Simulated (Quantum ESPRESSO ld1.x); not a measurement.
Species: the uranium ion U42+. Configuration: [Kr] 4d10 4f4. All-electron calculation, scalar-relativistic Kohn-Sham, LDA (Slater exchange, Perdew-Zunger correlation), spin-polarised, spherical densities, point nucleus; open shells are filled with parallel spins first. Program: ld1.x of Quantum ESPRESSO 7.5.

Unscreened Slater integrals over Kohn-Sham orbitals (cm^-1). They are taken over the spin-up orbitals. Empty in this configuration: 5p, 5s.

integral,value
"F0(5p,5p)",337370
"F2(5p,5p)",178870
"F0(5p,5s)",347000
"G1(5p,5s)",231290
"F0(5p,4f)",410520
"F2(5p,4f)",140260
"G2(5p,4f)",39561
"G4(5p,4f)",38648
"F0(5p,4d)",405380
"F2(5p,4d)",146360
"G1(5p,4d)",41205
"G3(5p,4d)",42601
"F0(5s,5s)",358090
"F0(5s,4f)",429630
"G3(5s,4f)",45747
"F0(5s,4d)",423880
"G2(5s,4d)",50489
"F0(4f,4f)",650630
"F2(4f,4f)",348070
"F4(4f,4f)",228050
"F6(4f,4f)",167160
"F0(4f,4d)",619290
"F2(4f,4d)",308710
"F4(4f,4d)",200490
"G1(4f,4d)",315470
"G3(4f,4d)",218200
"G5(4f,4d)",160500
"F0(4d,4d)",602520
"F2(4d,4d)",306940
"F4(4d,4d)",208720

Derived for the open shells (J is the average intra-shell exchange parameter used in DFT+U). 4f: F4/F2 = 0.655, F6/F2 = 0.480, J = (286 F2 + 195 F4 + 250 F6)/6435 = 28870 cm^-1.

The run behind this needed 0.99 s of wall time on one thread (processor not recorded).
